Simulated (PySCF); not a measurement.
Order these species by their calculated properties.

Each SMILES stands for a single optimised conformer of the isolated species, non-relativistic unless stated. Electronic properties by PySCF.

Dipoles, sizes and rotational constants follow the conformer. The torsions of the flexible species, by atom-mapped SMILES:
- `[CH3:1]/[CH:2]=[CH:3]\[P@H:4](=[O:5])[CH2:6][C:7]([CH3:8])=[O:9]`: C2–C3–P4–O5 10°, C3–P4–C6–C7 -176°, P4–C6–C7–C8 -77°
- `[CH2:1]=[CH:2][O:3][C:4](=[CH2:5])[Br:6]`: C1–C2–O3–C4 175°, C2–O3–C4–C5 133°
- `[CH3:1][C:2](=[O:3])[CH2:4][P@@:5]1(=[O:6])[CH2:7][C@H:8]1[CH3:9]`: C1–C2–C4–P5 -75°, C2–C4–P5–O6 67°
- `[CH2:1]=[C:2][CH2:3]/[CH:4]=[CH:5]\[Cl:6]`: C1–C2–C3–C4 -5°, C2–C3–C4–C5 100°
- `[CH:1]#[C:2][CH2:3][n:4]1[cH:5][cH:6][cH:7][n:8]1`: C2–C3–N4–C5 55°
- `[F:1][C:2](=[C:3]=[S:4])[CH:5][NH:6][CH:7]1[CH2:8][CH2:9]1`: F1–C2–C5–N6 180°, C2–C5–N6–C7 180°, C5–N6–C7–C8 -146°

(1) Rank by HOMO energy, lowest first (CAM-B3LYP/def2-SVPD at PBE0-D3(BJ)/def2-SVP geometries).
A. `CC(=O)C[P@@]1(=O)C[C@H]1C`
B. `C/C=C\[P@H](=O)CC(C)=O`
C. `C=C(Br)OC=C`
D. `C=C[Si](C=C)(OC)OC`

(2) Rank by smallest rotational constant, highest first (GFN2-xTB).
A. `FC(=C=S)[CH]NC1CC1` (C6H7FNS) [radical]
B. `Cl[C@H]1[CH+]C=CC1` ([C5H6Cl]+)
C. `O=CC#C[C@@H]1[CH]C1` (C6H5O) [radical]
D. `C=[C]C/C=C\Cl` (C5H6Cl) [radical]
E. `C=[C]C1=CC=CO1` (C6H5O) [radical]
F. `C#CCN1C=CC=N1` (C6H6N2)
G. `c1ccsc1` (C4H4S)
H. `C=C` (C2H4)

(3) Rank by isotropic g value, lowest first (unrestricted B3LYP/pcH-1, mean-field spin–orbit at GFN2-xTB geometries).
A. `O=CC#C[C@@H]1[CH]C1` [radical]
B. `C=[C]C1=CC=CO1` [radical]
C. `C=[C]C/C=C\Cl` [radical]
D. `FC(=C=S)[CH]NC1CC1` [radical]

## Answers

(1) D (-9.11 eV), B (-8.87 eV), A (-8.61 eV), C (-8.30 eV).

(2) H (25.448 GHz), G (3.258 GHz), B (2.371 GHz), E (1.597 GHz), D (1.462 GHz), F (1.249 GHz), C (1.091 GHz), A (0.605 GHz).

(3) D (2.00069), C (2.00235), B (2.00261), A (2.00277).

Run times: 12 timed runs behind this (inputs of 6 to 21 atoms) took 1.9 s to 16 min of wall time each (median 55 s), on 1 to 2 threads of various AMD EPYC, Arm Neoverse and Intel Xeon processors (where recorded). For example: TDDFT PBE0/def2-SVPD (12 atoms), 19 s on one thread; TDDFT CAM-B3LYP/def2-SVPD (6 runs, 6 to 21 atoms), 1.9 s to 16 min each on 1 to 2 threads. Each time covers all that its run computed. Some hosts were shared with other jobs, which can slow a run.
